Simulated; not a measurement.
Reactions of `SC[CH2][SnH3]`.

Isolated molecules relaxed with PBE0-D4/def2-TZVP; ΔE leaves out vibrations. CCSD(T)/CBS is the MP2 limit (def2-TZVPP, def2-QZVPP) plus CCSD(T) − MP2 in def2-TZVPP, frozen cores. This one scheme is used for every species. Functionals use def2-TZVPP. B3LYP here is the variant with VWN-RPA as its local correlation; programs differ in this. Elements past krypton have def2 core potentials. For Sn outer-core shells are correlated without core-valence functions, which leaves a few kJ/mol of doubt a bond. Each species was taken in one conformer, which may not be the lowest. Close contacts that the SMILES don't draw, and that count in the energies: Sn···O 2.65 Å in `CC(=O)[O][SnH3]`.

```tsv
reaction	B3LYP-D4 (kJ/mol)
`SC[CH2][SnH3]` + acetic acid → `CC(=O)[O][SnH3]` + `CCS`	-73
`SC[CH2][SnH3]` + `NBF` → `FBN[CH2][SnH3]` + CH₃SH	36
`SC[CH2][SnH3]` + `N[SiH3]` → `[SiH3][NH][SnH3]` + `CCS`	-31
`SC[CH2][SnH3]` + H₂O → `OC[CH2][SnH3]` + H₂S	29
`SC[CH2][SnH3]` + `C#CO` → `C#COCCS` + `[SnH4]`	36
`SC[CH2][SnH3]` + `C[SiH2]F` → `C[SiH](F)CS` + `[CH3][SnH3]`	-55
`SC[CH2][SnH3]` + `COC=N` → `CO[C](=N)[SnH3]` + `CCS`	7
`SC[CH2][SnH3]` + CH₄ → `[CH3][SnH3]` + `CCS`	-2
`SC[CH2][SnH3]` + H₂ → `C[CH2][SnH3]` + H₂S	-69
`SC[CH2][SnH3]` + `O[SiH2][SiH3]` → `[SiH3][SiH2][O][SnH3]` + `CCS`	-67
```

Problem. Give the CCSD(T)/CBS values in the same order. (Estimate.)

Solution. The calculation gave: -72, 43, -30, 37, 50, -52, 13, -1, -67, -63 kJ/mol.

Largest T1 diagnostic: 0.016, for `CC(=O)[O][SnH3]`.

Wall times of runs on species here (2 to 12 atoms): PBE0-D4/def2-TZVPP single point (25 runs), 0.05 to 7 s each; PBE0-D4/def2-TZVP vibrational analysis (19 runs), 0.15 s to 3.5 min each. They ran on 2 to 4 threads of various AMD EPYC, Arm Neoverse and Intel Xeon processors (where recorded). Some hosts were shared with other jobs. The program was a development build.
